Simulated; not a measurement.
C$_{2}$H$_{8}$SSi$_{2}$, SMILES `C[SiH]1[SiH2]CS1`. The species carries charge 0 and has multiplicity 1. The geometry is a stationary point of PBE0-D4/def2-TZVP.

```xyz
13

C    -1.098   -0.428    1.876
Si   -0.104    0.714    0.779
Si   -0.206    0.491   -1.531
C     1.374   -0.542   -1.324
S     1.903    0.024    0.347
H    -2.125   -0.064    1.970
H    -1.124   -1.440    1.470
H    -0.659   -0.470    2.875
H    -0.101    2.076    1.382
H     0.104    1.764   -2.238
H    -1.328   -0.182   -2.248
H     2.164   -0.324   -2.044
H     1.198   -1.619   -1.314
```

Problem. What is the dipole moment at ωB97M-V/def2-TZVPP? (An estimate is asked.)

Solution. The program gave: 1.66 D, with components (-1.51, -0.63, -0.28) D in this frame, pointing from negative to positive charge.

Problem. And with PBE, r2SCAN, B3LYP? (Estimate.)

Solution. The calculation gave: PBE 1.53 D, r2SCAN 1.64 D, B3LYP 1.63 D.

Problem. Give the Mulliken charges with ωB97M-V, r2SCAN, B3LYP in def2-TZVPP. (An estimate is asked.)

Solution. The calculation gave: 
```csv
atom,ωB97M-V,r2SCAN,B3LYP
C1,-0.41,-0.26,-0.35
Si2,0.21,0.27,0.28
Si3,0.12,0.21,0.20
C4,-0.32,-0.15,-0.24
S5,-0.18,-0.24,-0.23
H6,0.12,0.08,0.10
H7,0.12,0.07,0.10
H8,0.12,0.08,0.10
H9,-0.03,-0.09,-0.08
H10,-0.01,-0.06,-0.06
H11,-0.03,-0.08,-0.08
H12,0.14,0.09,0.12
H13,0.15,0.09,0.12
```

B3LYP here is the variant with VWN-RPA as its local correlation; programs differ in this.

Wall times of runs on this molecule (13 atoms): PBE0-D4/def2-TZVPP single point, 4.1 s; B97M-V/def2-TZVPP single point, 10 s; wB97M-V/def2-TZVPP single point, 11 s; PBE0-D4/def2-TZVP relaxation, 25 s; PBE0-D4/def2-TZVP vibrational analysis, 2.7 min. They ran on 4 threads of Intel Xeon 6975P-C. The hosts were shared with other jobs. The program was a development build.
